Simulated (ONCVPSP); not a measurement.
# LDA (Perdew-Wang 92) ONCV dataset for Lu (Z = 71), fully relativistic all-electron reference.

ONCVPSP 4.0.1 was run on this input:

```
# ATOM AND REFERENCE CONFIGURATION
# atsym  z   nc   nv     iexc    psfile
  Lu 71.00   10    5  -001012      upf
#
#   n    l    f
    1    0    2.00
    2    0    2.00
    2    1    6.00
    3    0    2.00
    3    1    6.00
    3    2   10.00
    4    0    2.00
    4    1    6.00
    4    2   10.00
    4    3   14.00
    5    0    2.00
    5    1    6.00
    5    2    1.00
    6    0    1.75
    6    1    0.25
#
# PSEUDOPOTENTIAL AND OPTIMIZATION
# lmax
    2
#
#   l,   rc,      ep,       ncon, nbas, qcut
    0    1.70    0.00    4    7    7.00
    1    0.50    0.00    3    6   34.80
    2    2.20    0.00    4    7    3.70
#
# LOCAL POTENTIAL
# lloc, lpopt,  rc(5),   dvloc0
    4    2    0.35    1.00
#
# VANDERBILT-KLEINMAN-BYLANDER PROJECTORs
# l, nproj, debl
    0    2    0.60
    1    3    0.60
    2    2    1.20
#
# MODEL CORE CHARGE
# icmod, fcfact, rcfact
    3    3.75    1.60
#
# LOG DERIVATIVE ANALYSIS
# epsh1, epsh2, depsh
   -4.00    5.00    0.02
#
# OUTPUT GRID
# rlmax, drl
    6.00    0.01
#
# TEST CONFIGURATIONS
# ncnf
    4
# nvcnf
#   n    l    f
    5
    5    0    2.00
    5    1    6.00
    5    2    1.00
    6    0    2.00
    6    1    0.00
#
    5
    5    0    2.00
    5    1    6.00
    5    2    1.00
    6    0    1.00
    6    1    0.00
#
    5
    5    0    2.00
    5    1    6.00
    5    2    1.00
    6    0    0.00
    6    1    0.00
#
    5
    5    0    2.00
    5    1    6.00
    5    2    1.00
    6    0    0.00
    6    1    2.00
#
```

Command:

```bash
oncvpspr.x < Lu.dat > Lu.out
```

The program printed (shortened: citation, most of the input echo, consistency checks and plot data are left out):

```
[... start of the log left out ...]
         0.01000     0.27211        8.58
         0.00100     0.02721       16.67
         0.00010     0.00272       37.78
         0.00001     0.00027       50.26

Construct Vanderbilt / Kleinmman-Bylander projectors

B matrix Hermiticity error, ll=  0  kap= -1
   1   2    2.2035D-04

  Orthonormal projector coefficients  3.4938E+01  3.3808E+00

B matrix Hermiticity error, ll=  1  kap= -2
   1   2    5.1033D-05
   1   3   -1.1558D-04
   2   3    9.4735D-06

  Orthonormal projector coefficients -3.7207E+02  1.8518E+02  3.6686E+01

B matrix Hermiticity error, ll=  1  kap=  1
   1   2    7.4693D-05
   1   3   -1.4445D-04
   2   3    1.0231D-05

  Orthonormal projector coefficients -3.5398E+02  9.6238E+01  2.0774E+01

B matrix Hermiticity error, ll=  2  kap= -3
   1   2    9.8496D-05

  Orthonormal projector coefficients  9.6635E+00 -6.8044E+00

B matrix Hermiticity error, ll=  2  kap=  2
   1   2    1.0377D-04

  Orthonormal projector coefficients  1.0569E+01 -5.3107E+00
oncvpsp_r: lschvkbb convergence ERROR, n= 2  l= 1
```

The run stopped because the bound-state solver with the separable projectors failed.

The run took about 4.4 s on one core of a shared server CPU.
